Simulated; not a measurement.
**Ligand exchange: Ge(CH3)(OH) + GaH2(OH) → Ge(OH)2 + GaH2(CH3)**

Species: Ge(CH3)(OH), singlet; GaH2(OH), singlet; Ge(OH)2, singlet; GaH2(CH3), singlet. The partners trade CH3 for OH: Ge–CH3 and Ga–OH bonds give way to Ge–OH and Ga–CH3.

Shapes, held fixed at every level: PBE0-D4/def2-TZVP. Flexible molecules stand in one conformer, not always the lowest. Programs: an electronic-structure code. Electronic energies: no zero-point or thermal term.

Task: Estimate ΔE of this reaction.

Result: The highest level, CCSD(T)/def2-TZVPP, gives ΔE = -23.7 kJ/mol; the levels span -29.5 to -22.5. The column of differences is taken from that level and isn't an error. No measured value is set beside it here. Relativity is left out for Ga, Ge. Outer-core shells of Ga, Ge are correlated in most correlated rows, in sets that cover them unevenly. Core time is wall time times threads, on shared x86 and Arm servers, and rough.

```csv
level,kind,ΔE (kJ/mol),less CCSD(T)/def2-TZVPP,core time (sum over the molecules)
HF/def2-TZVPP,Hartree–Fock,-27.5,-3.8,–
SPW92/def2-TZVPP,LDA,-29.3,-5.6,7.7 s
B3LYP-D4/def2-TZVPP,global hybrid,-29.5,-5.8,23 s
BHLYP-D4/def2-TZVPP,global hybrid,-29.5,-5.8,17 s
wB97X-V/def2-TZVPP,range-separated hybrid,-29.4,-5.7,40 s
MP2/def2-SVP,perturbation theory,-22.5,+1.2,–
CCSD(T)/def2-TZVPP,coupled cluster or CI,-23.7,0.0,1.7 min
```

Cost: 27 timed runs behind this (inputs of 5 to 7 atoms) needed 0.65 s to 2.5 min of wall time each (median 2.7 s), on 2 threads (processor not recorded), plus one NVIDIA H100 GPU for one of the runs. Some GPUs were shared, so the times are rough. The program was a development build.
